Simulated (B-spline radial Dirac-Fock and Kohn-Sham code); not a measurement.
## Binding energies of Am⁶⁷⁺ at several levels of theory

System: americium as Am⁶⁷⁺, configuration [Ar] 3d10.

The density-functional columns are spherical, spin-unpolarised Dirac-Kohn-Sham results without Breit or QED terms: −ε is minus the orbital energy of the initial state and ΔSCF the difference of two total energies. The reference in the last column comes from relaxed Dirac-Fock hole states (ΔSCF) with Breit and QED corrections and a finite nucleus. All numbers are from a radial B-spline solver, in eV; a selection of levels is shown. The Kohn-Sham columns are given as differences from the reference. For the 1s level of heavy atoms much of the gap between ΔSCF and the reference is the Breit and QED part, -820.8 eV here; for other levels the error of the functional can be larger.

```csv
level,LDA −ε − DF,LDA ΔSCF − DF,Dirac-Fock
1s,-35.4,+825.4,129506.5
2s,-217.1,-15.1,28219.1
2p1/2,-137.1,+116.4,27384.7
2p3/2,-185.7,+16.5,22914.3
3s,-132.0,-48.3,10273.5
3p1/2,-104.6,-15.1,9909.3
3p3/2,-106.4,-27.2,8808.0
3d3/2,-81.3,+10.6,8266.0
3d5/2,-85.4,+3.2,8045.2
```

For the outermost level NIST gives 8040 ± 40 eV (theoretical); the differences from it are LDA −ε -80.19, LDA ΔSCF +8.41, Dirac-Fock +5.24 eV.

Values without a named source are computed, but for edge energies of neutral atoms, which are taken from tables.
